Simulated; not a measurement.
All-electron atom: Se4+ in [Ar] 3d10 4s2.

Method: scalar-relativistic Kohn-Sham, BLYP, spin-polarised, spherical densities, point nucleus; computed with a radial shooting solver on a logarithmic mesh with Libxc functionals.

Energy parts (eV):
part                       energy
total                  -66030.247
kinetic                 67386.283
electron-nucleus      -157628.708
Hartree                 26575.108
exchange-correlation    -2362.930

Orbitals (lengths in bohr, moments of r in powers of bohr; r(90%) holds 90 % of the orbital's charge):
\begin{tabular}{lrrr}
orbital & occ. & eigenvalue (eV) & r(90%) \\ \hline
1s & 2 & -12561.02 & 0.0788 \\
2s & 2 & -1659.399 & 0.303 \\
2p & 6 & -1466.190 & 0.279 \\
3s & 2 & -264.5615 & 0.855 \\
3p & 6 & -204.1095 & 0.901 \\
3d & 10 & -104.1745 & 1.03 \\
4s & 2 & -61.8630 & 2.31 \\
4p & 0 & -48.2325 & 2.64 \\
4d & 0 & -29.4888 & 3.56 \\
\end{tabular}

The highest occupied level is 4s at -61.863 eV. The density falls to 0.001 e/bohr^3 at r = 2.94 bohr. For comparison, the ionisation energy in NIST's Atomic Spectra Database is 68.3 eV (semi-empirical). In exact Kohn-Sham theory the highest level is minus the ionisation energy, but local and semilocal functionals leave it too shallow, through self-interaction and a potential that decays too fast; potentials with the right tail come closer.

The calculation behind this needed 0.15 s (wall time) on one thread (processor not recorded).
